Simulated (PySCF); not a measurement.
## Computed structure and properties of [Pb(CH3)3]+

System: [Pb(CH3)3]+ (singlet); start: displaced along the imaginary mode (C1). Method: PySCF 2.14.0, RKS PBE0, Pb def2-SVP with ECP60, C def2-SVP, H def2-SVP; non-relativistic Hamiltonian with scalar-relativistic core potentials where named; density fitting; no spin-orbit coupling.

Input of the relaxation:

```python
mol = gto.M(atom='''
Pb     0.00000     0.00000    -0.00000
C      2.21521    -0.01375    -0.01391
H      2.53340     0.37335    -1.01031
H      2.56378     0.67751     0.78687
H      2.57441    -1.04968     0.14793
C     -1.09570     1.92530     0.02199
H     -1.67716     1.98129    -0.91292
H     -1.78150     1.90757     0.88426
H     -0.37815     2.75435     0.09511
C     -1.11951    -1.91155    -0.00808
H     -0.63714    -2.58581    -0.77254
H     -1.00138    -2.35391     1.02464
H     -2.19626    -1.70466    -0.24304''',
    basis={'Pb': 'def2-SVP', 'C': 'def2-SVP', 'H': 'def2-SVP'},
    ecp={'Pb': 'def2-SVP'},
    charge=1, spin=0)
mf = dft.RKS(mol, xc='PBE0')
mf.grids.atom_grid = (50, 194)
mf = mf.density_fit()  # fitting sets: Pb def2-universal-JKFIT, C def2-universal-JKFIT, H def2-universal-JKFIT
mf.conv_tol = 1e-08; mf.max_cycle = 55
mf.kernel(dm0)  # dm0: converged density of the start geometry
# quasi-Newton relaxation in Cartesian coordinates to a largest gradient under 0.00045 Eh/bohr, steps kept in the point group
```

Run from Python with OMP_NUM_THREADS=2; the lines above give its settings. Where DIIS fails, smearing, a level shift and second-order steps follow.
It took 14 s on 2 threads of Arm Neoverse V2 (shared host), from the converged density of the start.

Course of the relaxation:

```
step  energy above end (eV)  largest force component within the symmetry (eV/Å)
   0                 0.0490                                               0.853
   1                 0.0006                                               0.059
   2                 0.0000                                               0.018
   3                 0.0000                                               0.008
```

Relaxed geometry (C1):

```xyz
13

Pb    0.0006    0.0005    0.0003
C     2.2158   -0.0124   -0.0143
H     2.5340    0.3672   -0.9970
H     2.5643    0.6679    0.7754
H     2.5760   -1.0358    0.1459
C    -1.0965    1.9250    0.0221
H    -1.6763    1.9820   -0.9108
H    -1.7814    1.9083    0.8819
H    -0.3808    2.7526    0.0954
C    -1.1178   -1.9126   -0.0073
H    -0.6553   -2.5753   -0.7518
H    -1.0102   -2.3502    0.9969
H    -2.1724   -1.7173   -0.2367
```

```tsv
contact	Å
Pb1–C2 (CH3)	2.215
Pb1–C6 (CH3)	2.215
Pb1–C10 (CH3)	2.216
```

On the finer grid (75, 302):

* HOMO: -13.00 eV
* LUMO: -7.29 eV
* Dipole about the centre of mass: 0.01 D
* Set of Mulliken populations of Pb1 outside the core potential: s 3.51, p 7.52, d 10.16
* D3(BJ) dispersion energy (not in the energies): -0.220 eV

```csv
atom,Mulliken (e),Löwdin (e),spin (e)
Pb1,0.80,0.96,0.00
C2,-0.35,-0.20,0.00
H3,0.14,0.07,0.00
H4,0.14,0.07,0.00
H5,0.14,0.07,0.00
C6,-0.35,-0.20,0.00
H7,0.14,0.07,0.00
H8,0.14,0.07,0.00
H9,0.14,0.07,0.00
C10,-0.36,-0.20,0.00
H11,0.14,0.07,0.00
H12,0.14,0.07,0.00
H13,0.14,0.07,0.00
```

On the grid (50, 194), as all that follows. Harmonic modes: a minimum within the noise of the softest modes; lowest -16 cm⁻¹ (negative: unstable), highest 3232 cm⁻¹, zero-point energy 2.916 eV.

Taking off one CH3 (charge -1, singlet; the rest: singlet) in vacuum, both parts rigid, costs 17.54 eV; the small basis without counterpoise inflates it. Most of it is the attraction of opposite charges; other ways to part are cheaper, and one spin state was tried for the rest.

Rigid scan of CH3 along the line from its metal:

(distance to C2 (Å), energy (eV)): (1.92, 0.850), (2.02, 0.322), (2.12, 0.069), (2.22, 0.000), (2.32, 0.054), (2.42, 0.187), (2.62, 0.582), (2.92, 1.272), (3.32, 2.104), (3.82, 2.869)

One start shape was tried, so this needn't be the lowest isomer.
